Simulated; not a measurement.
The input (input.yaml):

```yaml
crystal:
  periodic: [false, false, false]
  atoms:
    - { symbol: C, position_ang: [0.9858, -1.4185, -0.9904] }
    - { symbol: "N", position_ang: [0.5208, -0.1606, -1.0595] }
    - { symbol: C, position_ang: [-0.4702, 0.3695, -0.128] }
    - { symbol: O, position_ang: [-1.662, -0.113, -0.2832] }
    - { symbol: "N", position_ang: [-0.4252, 1.8317, -0.0951] }
    - { symbol: Al, position_ang: [0.1334, 1.0283, 1.5913] }
    - { symbol: H, position_ang: [0.6057, -2.0518, -0.2304] }
    - { symbol: H, position_ang: [1.11363, 0.04835, -1.88805] }
    - { symbol: H, position_ang: [-1.7454, -0.9848, 0.2229] }
    - { symbol: H, position_ang: [0.4587, 2.2112, -0.4728] }
    - { symbol: H, position_ang: [-0.0337, 0.9439, 3.2012] }
basis:
  gaussian: { orbitals: def2-SVP }
hamiltonian:
  xc: pbe0
relax:
  f_tol: 0.02
  max_steps: 50
```

Launched with:

```bash
$ dft run input.yaml --threads 2 --pin off --max-ram 3072MiB --backend cpu --events-out ev --progress --plain --runs-dir out
```

Hardware: 2 threads of AMD EPYC 7R13 Processor (Zen 3), on a shared host.

**Question.** Roughly how long does this run take, and how much memory?

**Answer.** 53 s, with a peak of 0.28 GiB, for 21 ionic steps.
